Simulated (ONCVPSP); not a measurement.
# Cutoff test, gallium, ONCV

```json
{
 "Element": "gallium (Ga)",
 "Generator": "ONCVPSP 4.0.1",
 "Type": "optimised norm-conserving Vanderbilt (ONCV)",
 "Functional": "LDA (Perdew-Wang 92)",
 "Relativity": "scalar-relativistic",
 "Frozen core": "[Ar]",
 "Valence charge": "13",
 "Reference configuration": "3d10 4s2 4p1",
 "Partial waves": "4s: rc 1.75 bohr, ncon 4, nbas 7, qcut 4.1 1/bohr, 2 projectors, debl 1.2 Ha; 4p: rc 2.80 bohr, ncon 4, nbas 7, qcut 2.9 1/bohr, 2 projectors, debl 2.5 Ha; 3d: rc 1.05 bohr, ncon 4, nbas 8, qcut 15.8 1/bohr, 2 projectors, debl 1.5 Ha",
 "Local potential": "polynomial inside 0.90 bohr (lpopt 5, dvloc0 0 Ha)",
 "Core correction": "polynomial model core, fcfact 0.4"
}
```

For each optimised wave give the share of its norm inside rc, the residual kinetic energy above qcut (Ha) and the cutoffs (Ha) for errors of 10, 1, 0.1 and 0.01 mHa per electron.

```
         wave  norm inside rc  residual KE  10 mHa  1 mHa  0.1 mHa  0.01 mHa
           4s           0.284      4.3e-04     5.0    7.5     15.2      32.5
s projector 2           0.188      1.1e-03     5.9    9.4     48.3      58.1
           4p           0.413      3.9e-05     1.4    2.2      3.0      14.7
p projector 2           0.189      1.0e-02     4.5   11.6     23.9      27.4
           3d           0.769      1.2e-06    81.8   96.2    107.2     116.3
d projector 2           0.068      5.8e-07    70.5   88.6    102.7     113.7
```

The occupied waves need 96 Ha and 107 Ha for 1 and 0.1 mHa. Note: ghosts flagged at negative energy: s at -72.4 eV; GHOST(+) flagged for p at 84.2 eV. A true bound ghost makes a file unfit for plane-wave use. 1 of 4 tests not solved or not reliable.

The ONCVPSP run behind this took 4.2 s (wall time) on one thread (processor not recorded).
